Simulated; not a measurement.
Ideal-gas functions of Br$_{2}$ClHSi, SMILES `Cl[SiH](Br)Br` at 800 K and 1 bar, from a frequency run at PBE0-D4/def2-TZVP.

Molar mass 224.36 g/mol, point group Cs (symmetry number 1), electronic degeneracy 1, moments of inertia 276.121, 533.833, 777.809 u Å². Harmonic wavenumbers (cm⁻¹, unscaled): 115, 138, 198, 389, 485, 579, 771, 783, 2290.

Use S(trans) = R[1.5 ln M + 2.5 ln T − 1.1517]; rotational temperatures θ = 24.2544 K / I; S(rot) = R[ln(√π/σ · √(T³/θAθBθC)) + 1.5]; for each mode x = 1.438777 ν̃/T, S = R[x/(eˣ − 1) − ln(1 − e⁻ˣ)] and H = RT x/(eˣ − 1); 1 cm⁻¹ = 0.0119627 kJ/mol; R = 8.31446 J/(mol·K).

**Question.** By hand: the entropy, in J/(mol·K).

**Answer.** Translation 196.9. Rotation: θ = 0.0878, 0.0454, 0.0312 K, giving 138.0. Vibration, mode by mode: 21.43, 19.92, 16.94, 11.45, 9.71, 8.34, 6.23, 6.12, 0.70, in all 100.9. Electronic 0.0. Sum 435.8 J/(mol·K).

**Question.** By hand: H − E and G − E in kJ/mol, counted from the electronic energy.

**Answer.** Zero-point energy ½ × 5748 × 0.0119627 = 34.4; thermal vibration 36.5; translation, rotation and pV give 4 RT = 26.6. H − E = 97.5 kJ/mol, and G − E = 97.5 − 800 × 435.8/1000 = -251.1 kJ/mol.

Vibration gives 23 % of the entropy, 41.4 J/(mol·K) of it from the modes under 150 cm⁻¹: soft modes count most, and the harmonic formula is weakest for them.

Wall times of runs on this molecule (5 atoms): PBE0-D4/def2-TZVP relaxation, 26 s; PBE0-D4/def2-TZVP vibrational analysis, 1.7 min. They ran on 4 threads of Arm Neoverse V1. The hosts were shared with other jobs. The program was a development build.
